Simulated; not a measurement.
Reactions of `NC[SiH2][AlH2]`.

Calculated with an electronic-structure code (gas phase, PBE0-D4/def2-TZVP geometries, no zero-point term in ΔE). CBS: MP2 limit from def2 TZ/QZ plus the TZ coupled-cluster correction, frozen cores. This one scheme is used for every species. DFT in def2-TZVPP. Elements past krypton have def2 core potentials. For Te outer-core shells are correlated without core-valence functions, which leaves a few kJ/mol of doubt a bond. One conformer a species, not always the lowest. Close contacts that the SMILES don't draw, and that count in the energies: Al···Te 2.86 Å in `O=C[Te][SiH2][AlH2]`.

```
                                                      reaction  CCSD/CBS(def2) (kJ/mol)  B2PLYP (kJ/mol)
                      `NC[SiH2][AlH2]` → `N[CH]([AlH2])[SiH3]`                        2                1
                 `NC[SiH2][AlH2]` + H₂ → `NC[SiH3]` + `[AlH3]`                      -22              -25
              `NC[SiH2][AlH2]` + HCl → `NC[SiH2]Cl` + `[AlH3]`                     -104             -105
       `NC[SiH2][AlH2]` + `OC=S` → `NCC(O)=S` + `[AlH2][SiH3]`                      -31              -31
`NC[SiH2][AlH2]` + `O=C[TeH]` → `O=C[Te][SiH2][AlH2]` + CH₃NH₂                     -104              -98
            `NC[SiH2][AlH2]` + H₂O → `[OH][AlH2]` + `NC[SiH3]`                     -143             -153
                           `NC[SiH2][AlH2]` → `CN[SiH2][AlH2]`                      -49              -50
            `NC[SiH2][AlH2]` + CH₃OH → `CO[SiH2]CN` + `[AlH3]`                      -96              -98
          `NC[SiH2][AlH2]` + CH₃OH → `CO[SiH2][AlH2]` + CH₃NH₂                      -98             -101
```

(1) Give the CCSD(T)/CBS values in the same order. (Best estimate.)

Largest T1 diagnostic: 0.018, for `OC=S`.

Results:

(1) The calculation gave: 1, -17, -102, -31, -111, -141, -48, -93, -95 kJ/mol.

Wall times of runs on species here (2 to 14 atoms): PBE0-D4/def2-TZVPP single point (19 runs), 0.05 to 4.8 s each; PBE0-D4/def2-TZVP relaxation (19 runs), 0.15 to 75 s each; CCSD(T)/def2-TZVPP single point (19 runs), 0.1 s to 9.1 min each; PBE0-D4/def2-TZVP vibrational analysis (14 runs), 0.15 s to 3.6 min each. They ran on 2 to 4 threads of various AMD EPYC, Arm Neoverse and Intel Xeon processors (where recorded). Some hosts were shared, and the program was a development build.
